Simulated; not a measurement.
Nudged elastic band run: BClF2H2O

Input file:

```yaml
crystal:
  periodic: [false, false, false]
  atoms:
    - { symbol: B, position_ang: [-0.068486, -0.341943, 0.054762] }
    - { symbol: O, position_ang: [-0.074715, -0.243898, 1.419237] }
    - { symbol: H, position_ang: [-0.971894, -0.355914, 1.785493] }
    - { symbol: F, position_ang: [1.080733, -0.212469, -0.590586] }
    - { symbol: F, position_ang: [-1.186293, -0.58201, -0.632518] }
    - { symbol: Cl, position_ang: [0.145882, 2.928929, 1.235003] }
    - { symbol: H, position_ang: [0.314973, 1.692005, 1.623108] }
basis:
  gaussian: { orbitals: def2-SVP }
hamiltonian:
  xc: pbe
  dispersion: d4
neb:
  order_check: false
  images: 7
  f_tol: 0.03
  max_iterations: 60
  final_atoms:
    - { symbol: B, position_ang: [0.01953915, 0.44231265, 0.00126033] }
    - { symbol: O, position_ang: [0.03346143, -0.03587493, 1.67269655] }
    - { symbol: H, position_ang: [-0.83923527, -0.4552649, 1.83004327] }
    - { symbol: F, position_ang: [1.12716344, -0.12180649, -0.51483419] }
    - { symbol: F, position_ang: [-1.17778093, -0.0604119, -0.41159161] }
    - { symbol: Cl, position_ang: [0.07333721, 2.2788185, 0.18910265] }
    - { symbol: H, position_ang: [0.00371497, 0.83692706, 2.127822] }
  initial_path:
    images:
      - { positions_ang: [[-0.068486, -0.341943, 0.054762], [-0.074715, -0.243898, 1.419237], [-0.971894, -0.355914, 1.785493], [1.080733, -0.212469, -0.590586], [-1.186293, -0.58201, -0.632518], [0.145882, 2.928929, 1.235003], [0.314973, 1.692005, 1.623108]] }
      - { positions_ang: [[-0.04771136, -0.26044673, 0.04409979], [-0.05656701, -0.17539134, 1.50728527], [-0.95621077, -0.33197215, 1.86602892], [1.10148023, -0.16205219, -0.6022763], [-1.17020602, -0.45042724, -0.63886703], [0.12571646, 2.70924187, 1.08621102], [0.24369847, 1.55574779, 1.63201734]] }
      - { positions_ang: [[-0.02693672, -0.17895046, 0.03343759], [-0.03841902, -0.10688468, 1.59533354], [-0.94052754, -0.3080303, 1.94656484], [1.12222745, -0.11163539, -0.61396659], [-1.15411903, -0.31884448, -0.64521607], [0.10555092, 2.48955474, 0.93741904], [0.17242394, 1.41949057, 1.64092667]] }
      - { positions_ang: [[-0.00616207, -0.09745418, 0.02277538], [-0.02027103, -0.03837802, 1.6833818], [-0.92484432, -0.28408845, 2.02710075], [1.14297468, -0.06121858, -0.62565689], [-1.13803205, -0.18726172, -0.6515651], [0.08538538, 2.2698676, 0.78862705], [0.10114941, 1.28323336, 1.64983601]] }
      - { positions_ang: [[0.01461257, -0.01595791, 0.01211317], [-0.00212304, 0.03012864, 1.77143007], [-0.90916109, -0.2601466, 2.10763667], [1.1637219, -0.01080178, -0.63734719], [-1.12194506, -0.05567896, -0.65791414], [0.06521983, 2.05018047, 0.63983507], [0.02987488, 1.14697614, 1.65874534]] }
      - { positions_ang: [[0.01584421, 0.09860973, 0.00939996], [0.00677308, 0.01362775, 1.74674669], [-0.89167963, -0.30892618, 2.03823832], [1.15458229, -0.03855295, -0.60671894], [-1.13590403, -0.0568622, -0.59633351], [0.06724918, 2.10733998, 0.52715197], [0.0233349, 1.06946387, 1.77601451]] }
      - { positions_ang: [[0.01707586, 0.21317737, 0.00668675], [0.0156692, -0.00287314, 1.72206331], [-0.87419818, -0.35770575, 1.96883997], [1.14544267, -0.06630413, -0.57609069], [-1.149863, -0.05804543, -0.53475287], [0.06927852, 2.16449949, 0.41446886], [0.01679493, 0.9919516, 1.89328367]] }
      - { positions_ang: [[0.0183075, 0.32774501, 0.00397354], [0.02456531, -0.01937403, 1.69737993], [-0.85671672, -0.40648532, 1.89944162], [1.13630305, -0.09405531, -0.54546244], [-1.16382196, -0.05922867, -0.47317224], [0.07130786, 2.221659, 0.30178576], [0.01025495, 0.91443933, 2.01055284]] }
      - { positions_ang: [[0.01953915, 0.44231265, 0.00126033], [0.03346143, -0.03587493, 1.67269655], [-0.83923527, -0.4552649, 1.83004327], [1.12716344, -0.12180649, -0.51483419], [-1.17778093, -0.0604119, -0.41159161], [0.07333721, 2.2788185, 0.18910265], [0.00371497, 0.83692706, 2.127822]] }
```

Launched with:

```bash
$ dft run input.yaml --threads 2 --pin off --max-ram 3072MiB --backend cpu --events-out ev --progress --plain --runs-dir out
```

Output, in part (warnings, iteration lines, the closing report on the highest movable image, with atoms numbered from 0):

```
NEB end point (image 0): max|allowed force component| = 1.591e-2 eV/Å (the criterion of neb.relax_end_points is 1.000e-2)
NEB end point (image 8): max|allowed force component| = 2.224e-2 eV/Å (the criterion of neb.relax_end_points is 1.000e-2)
NEB iter   1: max|band force component| = 5.598e0 eV/Å  barrier→ = 2.4211 eV  barrier← = 2.3134 eV  Δτ_max = 0.1994 Å  (235 SCF iters)
NEB iter   2: max|band force component| = 2.409e0 eV/Å  barrier→ = 0.9338 eV  barrier← = 0.8261 eV  Δτ_max = 0.1982 Å  (208 SCF iters)
NEB iter   3: max|band force component| = 3.295e0 eV/Å  barrier→ = 0.7905 eV  barrier← = 0.6828 eV  Δτ_max = 0.0992 Å  (202 SCF iters)
NEB iter   4: max|band force component| = 2.046e0 eV/Å  barrier→ = 0.7058 eV  barrier← = 0.5981 eV  Δτ_max = 0.0990 Å  (211 SCF iters)
NEB iter   5: max|band force component| = 1.064e0 eV/Å  barrier→ = 0.7017 eV  barrier← = 0.5939 eV  Δτ_max = 0.0665 Å  (189 SCF iters)
NEB iter   6: max|band force component| = 6.639e-1 eV/Å  barrier→ = 0.6609 eV  barrier← = 0.5532 eV  Δτ_max = 0.0869 Å  (183 SCF iters)
NEB iter   7: max|band force component| = 3.439e-1 eV/Å  barrier→ = 0.6273 eV  barrier← = 0.5196 eV  CI = image 5  Δτ_max = 0.0298 Å  (186 SCF iters)
NEB iter   8: max|band force component| = 2.126e-1 eV/Å  barrier→ = 0.6227 eV  barrier← = 0.5150 eV  CI = image 5  Δτ_max = 0.0109 Å  (176 SCF iters)
NEB iter   9: max|band force component| = 5.876e-2 eV/Å  barrier→ = 0.6217 eV  barrier← = 0.5140 eV  CI = image 5  Δτ_max = 0.0060 Å  (186 SCF iters)
NEB iter  10: max|band force component| = 3.094e-2 eV/Å  barrier→ = 0.6214 eV  barrier← = 0.5137 eV  CI = image 5  Δτ_max = 0.0028 Å  (169 SCF iters)
NEB iter  11: max|band force component| = 1.923e-2 eV/Å  barrier→ = 0.6213 eV  barrier← = 0.5136 eV  CI = image 5  Δτ_max = 0.0000 Å  (340 SCF iters)
Total energy: -20692.94058624 eV, -760.4515403655 hartree
Atom 0 at     0.001653     0.140054     0.126488 Å, force     0.004071    -0.000310    -0.014444 eV/Å
Atom 1 at     0.010936    -0.090596     1.604052 Å, force     0.000557    -0.015809     0.008252 eV/Å
Atom 2 at    -0.872345    -0.397566     1.895033 Å, force    -0.001948     0.003424    -0.006499 eV/Å
Atom 3 at     1.146069    -0.146173    -0.491055 Å, force    -0.013968    -0.000171     0.004783 eV/Å
Atom 4 at    -1.170836    -0.111528    -0.473986 Å, force     0.011782    -0.002604     0.010497 eV/Å
Atom 5 at     0.074838     2.307411     0.594800 Å, force    -0.000651     0.009662     0.002487 eV/Å
Atom 6 at     0.049885     1.183098     1.639167 Å, force     0.000156     0.005810    -0.005075 eV/Å
Dipole moment:    -0.310917    -0.232744     0.519733 e Å
```

The run converged. A vibrational analysis at the climbing image gives one clearly imaginary mode, 794i cm⁻¹: a first-order saddle point. The orbitals stay closed-shell, which can raise the energy where a bond breaks towards radicals; this wasn't checked here.

Final band (atoms are numbered from 1 in the order of the input):

```
image  path coordinate (Å)  energy (kJ/mol)  Cl6–H7 (Å)  B1–Cl6 (Å)  O2–H7 (Å)
    0                 0.00              0.0        1.31        3.48       1.99
    1                 0.30              0.4        1.31        3.29       2.03
    2                 0.60              2.5        1.31        3.06       1.99
    3                 0.90             11.2        1.32        2.78       1.81
    4                 1.21             36.4        1.38        2.47       1.56
    5                 1.51             59.9        1.53        2.22       1.27
    6                 1.79             38.6        1.78        2.03       1.07
    7                 2.07             15.8        2.08        1.90       1.00
    8                 2.35             10.4        2.42        1.85       0.98
```

The run took 85 s on 2 threads of Arm Neoverse V2 (shared host), peak memory 0.11 GiB.
